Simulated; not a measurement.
Program: an electronic-structure code.

input.yaml

```yaml
crystal:
  periodic: [false, false, false]
  atoms:
    - { symbol: O, position_ang: [-0.936086, 1.565088, -0.455898] }
    - { symbol: B, position_ang: [0.139, 1.105692, 0.2036] }
    - { symbol: Si, position_ang: [0.462732, -0.90604, 0.211505] }
    - { symbol: Cl, position_ang: [-1.17019, -1.633538, -0.928302] }
    - { symbol: H, position_ang: [-1.457787, 0.853694, -0.870368] }
    - { symbol: H, position_ang: [0.84416, 1.921684, 0.749479] }
    - { symbol: H, position_ang: [0.401717, -1.555738, 1.552355] }
    - { symbol: H, position_ang: [1.716454, -1.350842, -0.462381] }
basis:
  gaussian: { orbitals: def2-SVP }
hamiltonian:
  xc: b3lyp
  dispersion: d4
neb:
  order_check: false
  images: 2
  f_tol: 0.03
  max_iterations: 8
  climbing: false
  final_atoms:
    - { symbol: O, position_ang: [-0.42541099, 1.48239061, -0.12822429] }
    - { symbol: B, position_ang: [0.79035162, 0.99695276, 0.61932673] }
    - { symbol: Si, position_ang: [0.58194905, -1.02815271, 0.27718846] }
    - { symbol: Cl, position_ang: [-1.25004609, -1.19638537, -0.93769531] }
    - { symbol: H, position_ang: [-1.07298125, 0.86595772, -0.61462697] }
    - { symbol: H, position_ang: [-0.62291532, 2.42948194, -0.16286893] }
    - { symbol: H, position_ang: [0.3420295, -1.87828549, 1.47960835] }
  initial_path: idpp
```

Command:

```bash
$ dft run input.yaml --threads 2 --pin off --max-ram 3072MiB --backend cpu --events-out ev --progress --plain --runs-dir out
```

Does this input run?

The input was rejected before any iteration.

```
Error: invalid value for `neb.final_atoms`: lists 7 atoms but crystal.atoms has 8 — the final endpoint must contain the same atoms in the same order
```

The B3LYP-D4/def2-SVP path search behind this (8 atoms in its input) lasted 0.03 s of wall time on 2 threads of Arm Neoverse N1. The host was shared, so the time is rough. The program was a development build.
